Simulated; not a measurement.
Results of a calculation; reference values are marked as such.
The moscovium ion Mc83+, 32 electrons, occupied as [Ar] 3d10 4s2 4p2 (not the ground configuration). Level of theory: Dirac Kohn-Sham, PBE, spin-unpolarised, spherical densities, finite nucleus; open shells are shared between the two j in proportion to 2j + 1; Fermi nuclear charge, rms radius 6.1 fm (estimated from 0.836 A^(1/3) + 0.57 fm) (a radial shooting solver on a logarithmic mesh with Libxc functionals).

Radial electron density D(r) = 4 pi r^2 rho(r):

```
   r/bohr * D(r) (the largest magnitude, 227, reaches the edge; | marks zero)
0.0008839 |                  *
0.0009966 |                    *
 0.001115 |                       *
 0.001257 |                         *
 0.001417 |                            *
 0.001598 |                               *
 0.001787 |                                  *
 0.002015 |                                    *
 0.002272 |                                       *
 0.002541 |                                          *
 0.002865 |                                             *
  0.00323 |                                               *
 0.003613 |                                                 *
 0.004074 |                                                  *
 0.004593 |                                                   *
 0.005138 |                                                   *
 0.005793 |                                                   *
 0.006531 |                                                  *
 0.007306 |                                                *
 0.008237 |                                               *
 0.009287 |                                             *
  0.01039 |                                           *
  0.01171 |                                          *
  0.01321 |                                         *
  0.01477 |                                          *
  0.01665 |                                            *
  0.01878 |                                              *
  0.02117 |                                                 *
  0.02368 |                                                    *
   0.0267 |                                                      *
   0.0301 |                                                      *
  0.03367 |                                                     *
  0.03796 |                                                 *
   0.0428 |                                              *
  0.04788 |                                           *
  0.05398 |                                         *
  0.06086 |                                          *
  0.06808 |                                             *
  0.07676 |                                                *
  0.08654 |                                                 *
   0.0968 |                                               *
   0.1091 |                                         *
   0.1231 |                                 *
   0.1376 |                         *
   0.1552 |                  *
    0.175 |             *
   0.1957 |          *
   0.2207 |       *
   0.2488 |     *
   0.2805 |  *
   0.3138 | *
   0.3538 |*
   0.3989 *
   0.4461 *
    0.503 *
   0.5672 *
   0.6344 *
```

D(r) has 3 maxima, at r = 0.00510, 0.0289, 0.0859 bohr, and minima at 0.0131, 0.0549 bohr, inside which lie 2.32, 10.66 electrons.

Run time: the run behind this needed 0.13 s of wall time on one thread (processor not recorded).
